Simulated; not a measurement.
Cl4Pd (SMILES [Cl][Pd-2]([Cl])([Cl])[Cl]), charge -2, singlet, geometry from GFN2-xTB (such geometries of metal compounds can be far from the true shape) (all electrons, no relativity) (a gas-phase anion, which may not be bound at this level); the program with HF/3-21G.

A correct input:

Here is a job for the program.
Input:
```yaml
crystal:
  periodic: [false, false, false]
  atoms:
    - {symbol: Pd, position_ang: [-0.00000000, -0.00000000, -0.00000000]}
    - {symbol: Cl, position_ang: [2.19013518, -0.73965983, 0.01465684]}
    - {symbol: Cl, position_ang: [0.73958819, 2.19017230, 0.01257871]}
    - {symbol: Cl, position_ang: [-2.19013518, 0.73965983, -0.01465684]}
    - {symbol: Cl, position_ang: [-0.73958819, -2.19017230, -0.01257871]}
basis:
  gaussian:
    orbitals: 3-21G.json
hamiltonian:
  xc: hf
total_charge: -2
```
The basis file holds 3-21G in the JSON format of the Basis Set Exchange.

It converges to -6744.49493 Eh.

Edit:
```diff
 total_charge: -2
+magnetization: {spin_polarized: true, initial_magnetization: 2}
```

Task: Predict the outcome of the edited job.

Result: 2 unpaired electrons were typed, another state of the same parity. The run ends without an error, but with the wrong result: -6744.46439 Eh against -6744.49493 Eh for the correct input (19.17 kcal/mol). Signs: <S^2> 2.00 in place of 0.00.

Edit:
Input:
```diff
-    - {symbol: Cl, position_ang: [2.19013518, -0.73965983, 0.01465684]}
-    - {symbol: Cl, position_ang: [0.73958819, 2.19017230, 0.01257871]}
-    - {symbol: Cl, position_ang: [-2.19013518, 0.73965983, -0.01465684]}
-    - {symbol: Cl, position_ang: [-0.73958819, -2.19017230, -0.01257871]}
+    - {symbol: Cl, position_ang: [4.13875567, -1.39775450, 0.02769741]}
+    - {symbol: Cl, position_ang: [1.39761912, 4.13882581, 0.02377032]}
+    - {symbol: Cl, position_ang: [-4.13875567, 1.39775450, -0.02769741]}
+    - {symbol: Cl, position_ang: [-1.39761912, -4.13882581, -0.02377032]}
 basis:
```

Task: Predict the outcome of the edited job.

Result: Coordinates in bohr were typed under position_ang. The run ends without an error, but with the wrong result: -6744.20032 Eh against -6744.49493 Eh for the correct input (184.9 kcal/mol).

Edit:
```diff
 total_charge: -2
+scf:
+  occupations: {method: fixed}
```

Task: What happens when this is run?

Result: A plane-wave key was typed in a Gaussian-basis run. The program stops before any SCF cycle: `Error: invalid value for 'basis.gaussian': such a run doesn't read scf.occupations; remove what it names`.

Edit:
```diff
 crystal:
-  periodic: [false, false, false]
   atoms:
```

Task: What happens when this is run?

Result: periodic was left out. The program stops before any SCF cycle: `Error: YAML parse error: error: line 2 column 3: crystal: missing field 'lattice' (a structure is typed as 'lattice' and 'atoms', a molecule's as 'atoms' in Å alone, or read from a run's directory, 'checkpoint')`.
